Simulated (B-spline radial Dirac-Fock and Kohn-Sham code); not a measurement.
# Electron momentum distribution of At⁶⁷⁺: Compton profiles

System: astatine as At⁶⁷⁺, configuration [Ne] 3s2 3p6.

Model: the impulse approximation on relativistic Hartree-Fock (Dirac-Fock) wave functions, averaged over the configuration. Program: a radial atomic solver. pz is in atomic units of momentum; subshell profiles are per electron, for a selection of subshells; open shells are spread over both j values by their weights.

```csv
pz,J total,J 2s1/2,J 3p1/2,J 3p3/2
0,0.5102,0.0295,0.0351,0.0378
0.8,0.5088,0.0294,0.0351,0.0378
1,0.5079,0.0294,0.0351,0.0378
1.2,0.5069,0.0293,0.0351,0.0378
1.4,0.5057,0.0293,0.0351,0.0378
1.6,0.5043,0.0292,0.0351,0.0378
1.8,0.5027,0.0291,0.0351,0.0377
2,0.5009,0.0291,0.0351,0.0377
2.5,0.4957,0.0288,0.0350,0.0377
3,0.4893,0.0285,0.0349,0.0375
4,0.4732,0.0278,0.0346,0.0370
5,0.4530,0.0269,0.0339,0.0360
7,0.4023,0.0247,0.0312,0.0324
10,0.3147,0.0207,0.0240,0.0234
15,0.1947,0.0135,0.0107,0.00884
20,0.1314,0.00765,0.00355,0.00289
30,0.07500,0.00195,0.00155,0.00194
40,0.04307,0.000806,0.00131,0.00131
60,0.01561,0.000700,0.000438,0.000300
100,0.003570,0.000278,4.67e-05,1.86e-05
```

J(0) = 0.5102. The 3p3/2 subshell gives the largest part, 30 %.

Mean momentum ⟨p⟩ by subshell (a.u.): 1s1/2 96.3, 2s1/2 34.7, 2p1/2 45.2, 2p3/2 38.1, 3s1/2 18.9, 3p1/2 22.3, 3p3/2 20.2.

Values without a named source are computed, but for edge energies of neutral atoms, which are taken from tables.
